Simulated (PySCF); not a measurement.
**First hyperpolarisability: 3-methylpyridine (SMILES Cc1cccnc1)**

Molfile (atoms numbered from 1):
```
C6H7N
     RDKit          3D

 14 14  0  0  0  0  0  0  0  0999 V2000
   -2.0449    0.1638    0.0734 C   0  0  0  0  0  0  0  0  0  0  0  0
   -0.5576   -0.0159    0.0188 C   0  0  0  0  0  0  0  0  0  0  0  0
    0.3304    1.0319    0.2766 C   0  0  0  0  0  0  0  0  0  0  0  0
    1.7015    0.7966    0.2389 C   0  0  0  0  0  0  0  0  0  0  0  0
    2.1456   -0.4907   -0.0596 C   0  0  0  0  0  0  0  0  0  0  0  0
    1.3192   -1.5011   -0.3146 N   0  0  0  0  0  0  0  0  0  0  0  0
    0.0131   -1.2617   -0.2756 C   0  0  0  0  0  0  0  0  0  0  0  0
   -2.5592   -0.5375   -0.5996 H   0  0  0  0  0  0  0  0  0  0  0  0
   -2.3381    1.1858   -0.2070 H   0  0  0  0  0  0  0  0  0  0  0  0
   -2.4275   -0.0197    1.0913 H   0  0  0  0  0  0  0  0  0  0  0  0
   -0.0535    2.0307    0.5042 H   0  0  0  0  0  0  0  0  0  0  0  0
    2.4172    1.5981    0.4345 H   0  0  0  0  0  0  0  0  0  0  0  0
    3.2184   -0.7122   -0.0977 H   0  0  0  0  0  0  0  0  0  0  0  0
   -0.6432   -2.1134   -0.4968 H   0  0  0  0  0  0  0  0  0  0  0  0
  1  2  1  0
  2  3  1  0
  3  4  2  0
  4  5  1  0
  5  6  2  0
  6  7  1  0
  7  2  2  0
  1  8  1  0
  1  9  1  0
  1 10  1  0
  3 11  1  0
  4 12  1  0
  5 13  1  0
  7 14  1  0
M  END
```

Level of theory: quadratic response CAM-B3LYP/def2-TZVPD first hyperpolarisability, Taylor convention, gas phase (PySCF 2.14.0). Geometry: PBE0-D3(BJ)/def2-SVP.

(1) What is the first hyperpolarisability, and how does it disperse?

(2) Which lowest excitations, dipole and polarisabilities go with it?

Answers

(1) In au, Taylor convention; the vector part is βᵢ = ⅓ Σⱼ (βᵢⱼⱼ + βⱼᵢⱼ + βⱼⱼᵢ); β∥ is 3/5 of the vector part along the dipole, the dipole points from − to +:
| process | λ (nm) | β vector norm | β∥ | β HRS | depolarisation ratio |
| --- | --- | --- | --- | --- | --- |
| static β(0;0,0) | ∞ | 59.1 | 0.4 | 24.1 | 5.26 |
| second harmonic β(−2ω;ω,ω) | 1907 | 62.8 | 0.8 | 25.5 | 5.38 |
| Pockels β(−ω;ω,0) | 1907 | 60.2 | 0.5 | – | – |
| second harmonic β(−2ω;ω,ω) | 1064 | 72.4 | 1.8 | 29.2 | 5.67 |
| Pockels β(−ω;ω,0) | 1064 | 63.0 | 0.8 | – | – |

(2) S1 5.01 eV (f = 0.005); S2 5.42 eV (f = 0.052); S3 5.45 eV (f = 0.002); dipole 2.53 D; isotropic α 76.7 au static, 77.0 au at 1907 nm, 77.6 au at 1064 nm, 77.8 au at 953.5 nm, 80.5 au at 532 nm.

Time and hardware: the PySCF run behind this (14 atoms in its input) needed 72 s on one thread of Arm Neoverse V1, with a peak memory of 1.2 GiB. The host was shared with other jobs.
